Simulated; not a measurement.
Frontier orbitals of `BB1OC1F`.

```
atom   x (Å)   y (Å)   z (Å)
  B1  -0.686   0.121  -1.541
  B2  -0.153   0.203   0.008
  O3  -0.359   0.747   1.232
  C4   0.731  -0.166   1.196
  F5   0.494  -1.303   1.892
  H6  -0.271   0.868  -2.377
  H7  -1.444  -0.735  -1.888
  H8   1.687   0.264   1.480
```

Total charge 0; spin multiplicity 1. The geometry is a stationary point of PBE0-D4/def2-TZVP. Basis def2-TZVPP, the Gaussian-basis code of the program.

| functional | HOMO (eV) | LUMO (eV) | gap (eV) |
| --- | --- | --- | --- |
| PBE | -6.72 | -3.39 | 3.33 |
| PBE0 | -8.03 | -2.48 | 5.55 |
| r2SCANh | -7.42 | -2.76 | 4.66 |
| CAM-B3LYP | -9.46 | -1.42 | 8.04 |
| LC-ωPBE | -10.77 | -0.20 | 10.57 |
| ωB97X-V | -10.39 | -0.29 | 10.10 |
| ωB97M-V | -10.29 | -0.55 | 9.74 |

Against PBE, PBE0 changes HOMO and LUMO by −1.32 and +0.91 eV, ωB97M-V by −3.57 and +2.84 eV. A gap of 3.32 eV thus becomes 9.74 eV for the same molecule, so an orbital gap means little without its functional.

LC-ωPBE has ω = 0.4 bohr⁻¹.

Wall-clock times of runs on this molecule (8 atoms): LC-wPBE/def2-TZVPP single point, 2.6 s; wB97X-V/def2-TZVPP single point, 8 s; wB97M-V/def2-TZVPP single point, 11 s; PBE0-D4/def2-TZVP vibrational analysis, 1.8 min. They ran on 2 threads of Arm Neoverse V1. The hosts were shared, and the program was a development build.
